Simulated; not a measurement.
Computed with an electronic-structure code on PBE0-D4/def2-TZVP structures; ΔE is electronic, products minus reactants. CBS: MP2 limit from def2 TZ/QZ plus the TZ coupled-cluster correction, frozen cores. This one scheme is used for every species. Functionals use def2-TZVPP. One conformer a species, not always the lowest.

`C[SiH2][SiH2]F` + `OB[SiH3]` → `C[SiH2]OB[SiH3]` + `F[SiH3]`  (cleavage of the Si–Si bond)

Task: Is it downhill or uphill in electronic energy at CCSD(T)/CBS, and by how much? (Best estimate.)

Result: Computed: Downhill: ΔE = -98.6 kJ/mol.

Task: What do these levels give: BHLYP-D4, B2PLYP, HF/def2-SVP, CCSD(T)/def2-SVP, MP2/CBS(def2), CCSD/CBS(def2)? (Best estimate.)

Result: Computed: BHLYP-D4 -107.1, B2PLYP -101.1, HF/def2-SVP -105.6, CCSD(T)/def2-SVP -87.7, MP2/CBS(def2) -106.3, CCSD/CBS(def2) -101.2 kJ/mol.

Largest T1 diagnostic among the species: 0.014.

From BLYP to BHLYP (50 % exact exchange), in def2-TZVPP and without D4, ΔE moves by −18.2 kJ/mol. Leaving LDA and LC-ωPBE aside and taking each functional with its dispersion term where it has one, the values, not all of them listed here, spread over 36.6 kJ/mol, from BHLYP-D4 to PBE-D4. LDA lies −4.8 kJ/mol from PBE without D4. In def2-TZVPP, CCSD(T) changes the Hartree–Fock value by +22.0 kJ/mol (the triples alone add +2.6 kJ/mol) and MP2 changes it by +14.3 kJ/mol.

Wall times of runs on species here (5 to 14 atoms): CCSD(T)/def2-SVP single point (4 runs), 0.25 to 6 s each; PBE0-D4/def2-TZVP vibrational analysis (4 runs), 7.5 s to 2.9 min each. They ran on 2 to 4 threads of various AMD EPYC and Arm Neoverse processors (where recorded). Some hosts were shared, so the times are rough. The program was a development build.
